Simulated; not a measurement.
A basis-limit estimate, worked out

An elementary step of C7H9F3O2, closed shell (C₇H₉F₃O₂ (C=CC(C)(C)OC(=O)C(F)(F)F) → C₂HF₃O₂ (O=C(O)C(F)(F)F) + C₅H₈ (C=CC(=C)C); bonds formed: O1–H13; bonds broken: O7–C8, C12–H13). “Start” is the structure reached by relaxing down from the saddle towards the reactants; PBE0-D4/def2-TZVP structures. The saddle:

```
atom    x (Å)    y (Å)    z (Å)
  O1   0.4271   2.0543  -1.0567
  C2  -0.5240   1.7972  -0.2875
  C3  -1.1900   3.0164   0.4045
  F4  -1.0926   4.1239  -0.3240
  F5  -0.5781   3.2435   1.5792
  F6  -2.4790   2.7993   0.6567
  O7  -0.9559   0.6800   0.0345
  C8   0.6536  -0.9634  -0.1162
  C9   0.6383  -1.0646   1.3612
 C10  -0.2503  -1.7524  -0.9238
 C11  -1.0590  -2.6911  -0.4354
 C12   1.7127  -0.2768  -0.7626
 H13   1.1957   0.7955  -0.9814
 H14   1.1322  -0.2027   1.8080
 H15   1.2135  -1.9565   1.6403
 H16  -0.3685  -1.1500   1.7622
 H17  -0.2085  -1.5731  -1.9932
 H18  -1.6795  -3.2881  -1.0923
 H19  -1.1235  -2.9020   0.6253
 H20   1.9605  -0.6374  -1.7598
 H21   2.5752  -0.0520  -0.1392
```

Program: an electronic-structure code. Basis: def2-TZVPP and def2-QZVPP. Cores are frozen in the correlated methods.

Energies in eV:

| quantity | saddle | start |
| --- | --- | --- |
| Hartree–Fock, triple zeta (X = 3) | -19553.51476 | -19555.51032 |
| Hartree–Fock, quadruple zeta (X = 4) | -19554.37078 | -19556.36111 |
| MP2 correlation, X = 3 | -64.08149 | -63.93162 |
| MP2 correlation, X = 4 | -69.07891 | -68.90399 |
| CCSD(T) correlation, X = 3 | -67.95485 | -67.75993 |

**Question.** Work out the barrier at the basis limit: extrapolate Hartree–Fock as E(X) = E∞ + A exp(−7.88 √X) and the MP2 correlation as E(X) = E∞ + B X^−2.97 (the exponents that Neese and Valeev fitted for def2-TZVPP and QZVPP), then add CCSD(T) − MP2 in triple zeta.

**Answer.** Each step is linear, so take the differences first (saddle − start): Hartree–Fock 1.99556 (X = 3) and 1.99033 (X = 4); MP2 correlation -0.14987 and -0.17492; CCSD(T) correlation -0.19492.
Two points give E∞ = E(4) + w [E(4) − E(3)], with w = 1/(exp(7.88 (2 − √3)) − 1) = 0.1377 for Hartree–Fock and w = 1/((4/3)^2.97 − 1) = 0.7407 for the correlation.
Hartree–Fock: 1.99033 + 0.1377 × (-0.00523) = 1.9896 eV.
MP2 correlation: -0.17492 + 0.7407 × (-0.02505) = -0.1935 eV.
CCSD(T) − MP2: -0.19492 − (-0.14987) = -0.0451 eV.
Sum: 1.9896 + (-0.1935) + (-0.0451) = 1.7510 eV, or 40.38 kcal/mol. Plain CCSD(T) in triple zeta gives 1.8006 eV, so the larger basis shifts the result by -0.0496 eV.

No T1 diagnostic of these runs exceeds 0.019. The restricted Hartree–Fock reference is unstable towards an unrestricted one at one or more of these structures.

For scale, one of the runs: CCSD(T)/def2-TZVPP, 498 basis functions (an equivalent command: `dft run in.yaml --threads 11 --backend cuda`). The run took 51 s on 11 CPU threads and one NVIDIA H100 (shared host), with 3.8 GiB of host memory at its peak.
